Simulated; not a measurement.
The same ligand exchange along the group Mg, Zn, Cd.

Isolated molecules relaxed with PBE0-D4/def2-TZVP; ΔE leaves out vibrations. CCSD(T)/CBS is the MP2 limit (def2-TZVPP, def2-QZVPP) plus CCSD(T) − MP2 in def2-TZVPP, frozen cores. This one scheme is used for every species. DFT in def2-TZVPP. Elements past krypton have def2 core potentials. For Cd, Mg outer-core shells are correlated without core-valence functions, which leaves a few kJ/mol of doubt a bond. Scalar relativity is left out up to krypton. Each species was taken in one conformer, which may not be the lowest.

| reaction | MP2/CBS(def2) (eV) | PBE-D4 (eV) | PBE0-D4 (eV) | CCSD(T)/CBS(def2) (eV) |
| --- | --- | --- | --- | --- |
| `C[S][Mg][F]` + CH₃SH → `C[S][Mg][S]C` + H–F | 0.62 | 0.64 | 0.60 | 0.63 |
| `C[S][Zn][F]` + CH₃SH → `C[S][Zn][S]C` + H–F | -0.22 | -0.16 | -0.20 | -0.15 |
| `C[S][Cd][F]` + CH₃SH → `C[S][Cd][S]C` + H–F | -0.57 | -0.39 | -0.46 | -0.45 |

Largest T1 diagnostic: 0.015, for `C[S][Zn][F]`.

Wall-clock times of runs on species here: PBE0-D4/def2-TZVP vibrational analysis (7 runs), 1.2 to 94 s each. They ran on 2 to 4 threads of various AMD EPYC, Arm Neoverse and Intel Xeon processors (where recorded), plus one NVIDIA H100 GPU for one of the runs. Some shared hosts and GPUs; development build.
